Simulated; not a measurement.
Mean bond length (Å) of eight silicon and germanium compounds: PBE-D3(BJ) beside PBE0-D3(BJ), computed with an electronic-structure code for isolated molecules in the bases named; differences from unrounded values. The eight are the first of their class met in an unordered collection, after screening for sound electronic states; none was chosen by its value. Each level has its own optimised geometry.

```
molecule                                         basis  PBE0-D3(BJ)  PBE-D3(BJ)  difference
--------------------------------------------  --------  -----------  ----------  ----------
H9NSi3, SMILES [SiH3]N[SiH2][SiH3]            def2-SVP        1.569       1.579       0.011
C3H6F2Si, SMILES F[SiH2][C@@H]1C[C@@H]1F      def2-SVP        1.392       1.403       0.011
C₂H₁₂Si₄, SMILES C1[SiH2][SiH2]C[SiH]1[SiH3]  def2-SVP        1.594       1.604       0.010
C3H12Si3, SMILES C=CC([SiH3])([SiH3])[SiH3]   def2-SVP        1.487       1.497       0.010
CH10O2Si3, SMILES OC[Si](O)([SiH3])[SiH3]     def2-SVP        1.521       1.533       0.011
C₃H₆OSi, SMILES C1([SiH2]CC1)=O               def2-SVP        1.414       1.426       0.011
CH₁₂N₂Si₃, SMILES C[Si](N)(N)[SiH2][SiH3]     def2-SVP        1.465       1.475       0.010
CH₁₂N₂Si₃, SMILES N[SiH2]C(N)([SiH3])[SiH3]   def2-SVP        1.467       1.478       0.011
```

PBE-D3(BJ) lies below PBE0-D3(BJ) in 0 and above it in 8 of the eight; the mean signed difference is 0.011 and the largest 0.011 Å.
